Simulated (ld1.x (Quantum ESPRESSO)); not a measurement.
## Scattering properties, TM semilocal potential for Ni (Z = 28)

ld1.x (Quantum ESPRESSO) 7.5 input, shortened:

```
&input
   title='Ni', zed=28., rel=1, dft='PBE', iswitch=3,
   config='[Ar] 3d7 4s0 4p0'
 /
 &inputp
   pseudotype=1, tm=.true., lloc=2,
   nlcc=.true., new_core_ps=.true.
 /
3
4S  1  0   0.00   0.00  2.00  2.00  0.0
4P  2  1   0.00   0.00  2.00  2.00  0.0
3D  3  2   7.00   0.00  0.80  0.80  0.0
 &test
   configts(1)='3d7 4s0 4p0'
 /
```

The phase is arctan(r·u′/u) with u = r·R(r), unwrapped; energies in Ry, scanned from -5 to 5 Ry. A pole is an energy at which the radial function vanishes at the test radius. The pseudo phase is shifted by a multiple of π to meet the all-electron one at the reference energy, and phase errors are pseudo minus all-electron; the curves can meet again beyond the range given. Levels narrower than the energy grid can be missing from the lists of poles.

```tsv
channel	radius (bohr)	reference energy (Ry)	poles, all-electron	poles, pseudo	unbroken range about the reference energy with phases within 0.05 rad	phase error 1 Ry above the reference energy (rad)
s	2.20	-2.46	0.09	-0.05	below 1.7	-0.004
p	2.20	-1.87	1.36	1.06	below 2.3	-0.010
d	2.20	-3.46	-3.33, 3.45	-3.32, 3.50	the whole range	+0.000
```

Phases in the s channel:

```
E (Ry)  all-electron  pseudo
 -5.00         1.213   1.209
 -4.74         1.182   1.179
 -4.48         1.144   1.140
 -4.22         1.094   1.090
 -3.96         1.026   1.022
 -3.70         0.931   0.926
 -3.44         0.788   0.782
 -3.18         0.561   0.556
 -2.92         0.203   0.199
 -2.66        -0.270  -0.271
 -2.40        -0.696  -0.696
 -2.14        -0.982  -0.983
 -1.88        -1.161  -1.164
 -1.62        -1.278  -1.282
 -1.36        -1.359  -1.364
 -1.10        -1.418  -1.425
 -0.84        -1.464  -1.472
 -0.58        -1.501  -1.510
 -0.32        -1.531  -1.542
 -0.06        -1.557  -1.570
  0.20        -1.580  -1.595
  0.46        -1.601  -1.619
  0.72        -1.620  -1.642
  0.98        -1.639  -1.665
  1.24        -1.656  -1.689
  1.50        -1.674  -1.714
  1.76        -1.692  -1.742
  2.02        -1.711  -1.775
  2.28        -1.731  -1.815
  2.54        -1.753  -1.867
  2.80        -1.777  -1.936
  3.06        -1.805  -2.039
  3.32        -1.838  -2.207
  3.58        -1.877  -2.510
  3.84        -1.927  -3.046
  4.10        -1.990  -3.660
  4.36        -2.077  -4.049
  4.62        -2.200  -4.260
  4.88        -2.384  -4.382
```

Time and hardware: the run behind this took 3 s (wall time) on one thread (processor not recorded).
